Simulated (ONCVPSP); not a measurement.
# How hard is this plutonium (Pu) ONCV potential?

* Element: plutonium (Pu)
* Generator: ONCVPSP 4.0.1
* Type: optimised norm-conserving Vanderbilt (ONCV)
* Functional: PBEsol
* Relativity: fully relativistic
* Frozen core: [Xe] 4f14 5d10
* Valence charge: 16
* Reference configuration: 5f6 6s2 6p6 7s1.5 7p0.5
* Partial waves: 6s+7s: rc 2.20 bohr, ncon 3, nbas 8, qcut 4.5 1/bohr, 2 projectors; 6p+7p: rc 2.30 bohr, ncon 4, nbas 8, qcut 5 1/bohr, 2 projectors; d scattering state at 0.05 Ha: rc 1.80 bohr, ncon 4, nbas 7, qcut 6.1 1/bohr, 1 projector; 5f: rc 1.45 bohr, ncon 3, nbas 8, qcut 11.6 1/bohr, 2 projectors, debl 1.1 Ha
* Local potential: polynomial inside 1.40 bohr (lpopt 5, dvloc0 3 Ha)
* Core correction: Teter function fitted to the true core (icmod 2), fcfact 0.25

Open shells are filled in proportion to 2j + 1.

Problem. For each optimised wave give the share of its norm inside rc, the residual kinetic energy above qcut (Ha) and the cutoffs (Ha) for errors of 10, 1, 0.1 and 0.01 mHa per electron.

Solution.

```json
{"wave": "6s", "norm inside rc": "0.942", "residual KE": "6.1e-05", "10 mHa": "5.0", "1 mHa": "7.7", "0.1 mHa": "9.7", "0.01 mHa": "41.5"}
{"wave": "7s", "norm inside rc": "0.059", "residual KE": "5.8e-05", "10 mHa": "2.6", "1 mHa": "7.3", "0.1 mHa": "9.6", "0.01 mHa": "23.1"}
{"wave": "6p j=3/2", "norm inside rc": "0.789", "residual KE": "4.0e-05", "10 mHa": "4.2", "1 mHa": "9.2", "0.1 mHa": "11.6", "0.01 mHa": "30.1"}
{"wave": "7p j=3/2", "norm inside rc": "0.026", "residual KE": "5.9e-06", "10 mHa": "2.2", "1 mHa": "4.3", "0.1 mHa": "9.7", "0.01 mHa": "12.0"}
{"wave": "6p j=1/2", "norm inside rc": "0.902", "residual KE": "2.1e-05", "10 mHa": "4.7", "1 mHa": "6.0", "0.1 mHa": "10.4", "0.01 mHa": "21.9"}
{"wave": "7p j=1/2", "norm inside rc": "0.029", "residual KE": "9.0e-06", "10 mHa": "3.2", "1 mHa": "4.9", "0.1 mHa": "8.4", "0.01 mHa": "12.4"}
{"wave": "d projector 1 j=5/2", "norm inside rc": "0.188", "residual KE": "5.3e-04", "10 mHa": "4.0", "1 mHa": "16.1", "0.1 mHa": "47.4", "0.01 mHa": "59.5"}
{"wave": "d projector 1 j=3/2", "norm inside rc": "0.216", "residual KE": "2.4e-04", "10 mHa": "4.0", "1 mHa": "5.9", "0.1 mHa": "40.8", "0.01 mHa": "55.4"}
{"wave": "5f j=7/2", "norm inside rc": "0.605", "residual KE": "2.3e-06", "10 mHa": "40.9", "1 mHa": "49.4", "0.1 mHa": "56.1", "0.01 mHa": "61.6"}
{"wave": "f projector 2 j=7/2", "norm inside rc": "0.119", "residual KE": "3.9e-07", "10 mHa": "37.8", "1 mHa": "47.4", "0.1 mHa": "55.0", "0.01 mHa": "60.6"}
{"wave": "5f j=5/2", "norm inside rc": "0.636", "residual KE": "1.1e-06", "10 mHa": "41.6", "1 mHa": "50.0", "0.1 mHa": "56.5", "0.01 mHa": "61.6"}
{"wave": "f projector 2 j=5/2", "norm inside rc": "0.114", "residual KE": "4.5e-07", "10 mHa": "38.2", "1 mHa": "47.8", "0.1 mHa": "55.4", "0.01 mHa": "60.8"}
```

The occupied waves need 50 Ha and 56 Ha for 1 and 0.1 mHa. Note: no bound ghost flagged; GHOST(+) flagged for s at 13.2 eV, p3/2 at 94.3 eV, p1/2 at 122.1 eV.

Timing: the ONCVPSP run behind this took 12 s of wall time on one thread (processor not recorded).
